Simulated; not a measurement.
Program: an electronic-structure code.

Input file:

```yaml
crystal:
  periodic: [false, false, false]
  atoms:
    - { symbol: B, position_ang: [0.12555, 3.59216, 0.6341] }
    - { symbol: Zn, position_ang: [0.31742, 1.68888, -0.00848] }
    - { symbol: O, position_ang: [0.28699, -0.05614, -0.34176] }
    - { symbol: Si, position_ang: [0.33376, -1.60999, -0.74653] }
    - { symbol: "N", position_ang: [-0.65607, -2.68062, 0.18702] }
    - { symbol: H, position_ang: [0.1939, 4.51415, -0.07527] }
    - { symbol: H, position_ang: [-0.06122, 3.83941, 1.75864] }
    - { symbol: H, position_ang: [-0.16695, -1.74687, -2.1185] }
    - { symbol: H, position_ang: [1.70236, -2.09544, -0.54024] }
    - { symbol: H, position_ang: [-1.65684, -2.61112, 0.09754] }
    - { symbol: H, position_ang: [-0.4189, -2.83442, 1.15349] }
basis:
  gaussian: { orbitals: def2-SVP }
hamiltonian:
  xc: pbe0
neb:
  order_check: false
  images: 9
  f_tol: 0.05
  max_iterations: 8
  final_atoms:
    - { symbol: B, position_ang: [0.12555, 3.59216, 0.6341] }
    - { symbol: Zn, position_ang: [0.31742, 1.68888, -0.00848] }
    - { symbol: O, position_ang: [0.28699, -0.05614, -0.34176] }
    - { symbol: Si, position_ang: [0.33376, -1.60999, -0.74653] }
    - { symbol: "N", position_ang: [-0.65607, -2.68062, 0.18702] }
    - { symbol: H, position_ang: [0.1939, 4.51415, -0.07527] }
    - { symbol: H, position_ang: [-0.06122, 3.83941, 1.75864] }
    - { symbol: H, position_ang: [-0.16695, -1.74687, -2.1185] }
    - { symbol: H, position_ang: [0.00229, -0.64008, 0.40527] }
    - { symbol: H, position_ang: [-1.65684, -2.61112, 0.09754] }
    - { symbol: H, position_ang: [-0.4189, -2.83442, 1.15349] }
  initial_path:
    images:
      - { positions_ang: [[0.12555, 3.59216, 0.6341], [0.31742, 1.68888, -0.00848], [0.28699, -0.05614, -0.34176], [0.33376, -1.60999, -0.74653], [-0.65607, -2.68062, 0.18702], [0.1939, 4.51415, -0.07527], [-0.06122, 3.83941, 1.75864], [-0.16695, -1.74687, -2.1185], [1.70236, -2.09544, -0.54024], [-1.65684, -2.61112, 0.09754], [-0.4189, -2.83442, 1.15349]] }
      - { positions_ang: [[0.14407335, 3.570661, 0.62874442], [0.32897621, 1.66940615, -0.02148198], [0.29537588, -0.07463757, -0.35934418], [0.33796976, -1.62725584, -0.76905717], [-0.63947477, -2.7012402, 0.17313702], [0.20321376, 4.49472021, -0.07849351], [-0.02895626, 3.81453854, 1.75584838], [-0.17931461, -1.76053349, -2.13474142], [1.56959319, -1.89582309, -0.4266341], [-1.64100114, -2.6321827, 0.09616619], [-0.39045536, -2.857653, 1.13586635]] }
      - { positions_ang: [[0.16259669, 3.549162, 0.62338885], [0.34053241, 1.64993229, -0.03448397], [0.30376175, -0.09313515, -0.37692836], [0.34217953, -1.64452167, -0.79158434], [-0.62287954, -2.7218604, 0.15925404], [0.21252753, 4.47529042, -0.08171701], [0.00330749, 3.78966709, 1.75305676], [-0.19167923, -1.77419698, -2.15098284], [1.43682637, -1.69620618, -0.31302821], [-1.62516229, -2.6532454, 0.09479239], [-0.36201072, -2.880886, 1.1182427]] }
      - { positions_ang: [[0.18112004, 3.527663, 0.61803327], [0.35208862, 1.63045844, -0.04748595], [0.31214763, -0.11163272, -0.39451254], [0.34638929, -1.66178751, -0.81411152], [-0.60628431, -2.74248061, 0.14537106], [0.22184129, 4.45586063, -0.08494052], [0.03557123, 3.76479563, 1.75026514], [-0.20404384, -1.78786048, -2.16722426], [1.30405956, -1.49658927, -0.19942231], [-1.60932343, -2.6743081, 0.09341858], [-0.33356607, -2.90411901, 1.10061906]] }
      - { positions_ang: [[0.19964338, 3.506164, 0.6126777], [0.36364483, 1.61098458, -0.06048794], [0.3205335, -0.1301303, -0.41209672], [0.35059906, -1.67905335, -0.83663869], [-0.58968908, -2.76310081, 0.13148808], [0.23115506, 4.43643084, -0.08816403], [0.06783498, 3.73992418, 1.74747351], [-0.21640846, -1.80152397, -2.18346568], [1.17129275, -1.29697237, -0.08581641], [-1.59348458, -2.69537081, 0.09204477], [-0.30512143, -2.92735201, 1.08299541]] }
      - { positions_ang: [[0.21816673, 3.484665, 0.60732212], [0.37520103, 1.59151073, -0.07348992], [0.32891938, -0.14862787, -0.4296809], [0.35480882, -1.69631919, -0.85916586], [-0.57309385, -2.78372101, 0.1176051], [0.24046882, 4.41700105, -0.09138753], [0.10009872, 3.71505272, 1.74468189], [-0.22877307, -1.81518746, -2.1997071], [1.03852593, -1.09735546, 0.02778948], [-1.57764572, -2.71643351, 0.09067096], [-0.27667679, -2.95058501, 1.06537176]] }
      - { positions_ang: [[0.19964338, 3.506164, 0.6126777], [0.36364483, 1.61098458, -0.06048794], [0.3205335, -0.1301303, -0.41209672], [0.35059906, -1.67905335, -0.83663869], [-0.58968908, -2.76310081, 0.13148808], [0.23115506, 4.43643084, -0.08816403], [0.06783498, 3.73992418, 1.74747351], [-0.21640846, -1.80152397, -2.18346568], [0.83127875, -1.00590037, 0.10328559], [-1.59348458, -2.69537081, 0.09204477], [-0.30512143, -2.92735201, 1.08299541]] }
      - { positions_ang: [[0.18112004, 3.527663, 0.61803327], [0.35208862, 1.63045844, -0.04748595], [0.31214763, -0.11163272, -0.39451254], [0.34638929, -1.66178751, -0.81411152], [-0.60628431, -2.74248061, 0.14537106], [0.22184129, 4.45586063, -0.08494052], [0.03557123, 3.76479563, 1.75026514], [-0.20404384, -1.78786048, -2.16722426], [0.62403156, -0.91444527, 0.17878169], [-1.60932343, -2.6743081, 0.09341858], [-0.33356607, -2.90411901, 1.10061906]] }
      - { positions_ang: [[0.16259669, 3.549162, 0.62338885], [0.34053241, 1.64993229, -0.03448397], [0.30376175, -0.09313515, -0.37692836], [0.34217953, -1.64452167, -0.79158434], [-0.62287954, -2.7218604, 0.15925404], [0.21252753, 4.47529042, -0.08171701], [0.00330749, 3.78966709, 1.75305676], [-0.19167923, -1.77419698, -2.15098284], [0.41678437, -0.82299018, 0.25427779], [-1.62516229, -2.6532454, 0.09479239], [-0.36201072, -2.880886, 1.1182427]] }
      - { positions_ang: [[0.14407335, 3.570661, 0.62874442], [0.32897621, 1.66940615, -0.02148198], [0.29537588, -0.07463757, -0.35934418], [0.33796976, -1.62725584, -0.76905717], [-0.63947477, -2.7012402, 0.17313702], [0.20321376, 4.49472021, -0.07849351], [-0.02895626, 3.81453854, 1.75584838], [-0.17931461, -1.76053349, -2.13474142], [0.20953719, -0.73153509, 0.3297739], [-1.64100114, -2.6321827, 0.09616619], [-0.39045536, -2.857653, 1.13586635]] }
      - { positions_ang: [[0.12555, 3.59216, 0.6341], [0.31742, 1.68888, -0.00848], [0.28699, -0.05614, -0.34176], [0.33376, -1.60999, -0.74653], [-0.65607, -2.68062, 0.18702], [0.1939, 4.51415, -0.07527], [-0.06122, 3.83941, 1.75864], [-0.16695, -1.74687, -2.1185], [0.00229, -0.64008, 0.40527], [-1.65684, -2.61112, 0.09754], [-0.4189, -2.83442, 1.15349]] }
  n_images: 5
```

Run as:

```bash
$ dft run input.yaml --threads 2 --pin off --max-ram 3072MiB --backend cpu --events-out ev --progress --plain --runs-dir out
```

Question: What does the program answer?

Answer: The program refused the input.

```
Error: YAML parse error: error: line 49 column 3: unknown field `n_images`, expected one of images, spring, climbing, order_check, relax_end_points, f_tol, exx_force_gate, max_iterations, max_displacement, density_extrapolation, optimiser, initial_path, freeze_fraction, magnetization_jump, magnetization_bend, levels_near_fermi, parallel_images, constraints, final_atoms
  --> <input>:49:3
   |
47 |       - { positions_ang: [[0.14407335, 3.570661, 0.62874442], [0.32…
48 |       - { positions_ang: [[0.12555, 3.59216, 0.6341], [0.31742, 1.6…
49 |   n_images: 5
   |   ^ unknown field `n_images`, expected one of images, spring, climbing, order_check, relax_end_points, f_tol, exx_force_gate, max_iterations, max_displacement, density_extrapolation, optimiser, initial_path, freeze_fraction, magnetization_jump, magnetization_bend, levels_near_fermi, parallel_images, constraints, final_atoms
```

Timing: the PBE0/def2-SVP path search behind this (11 atoms in its input) lasted 0.03 s of wall time on 2 threads of Arm Neoverse V1. The host was shared with other jobs. The program was a development build.
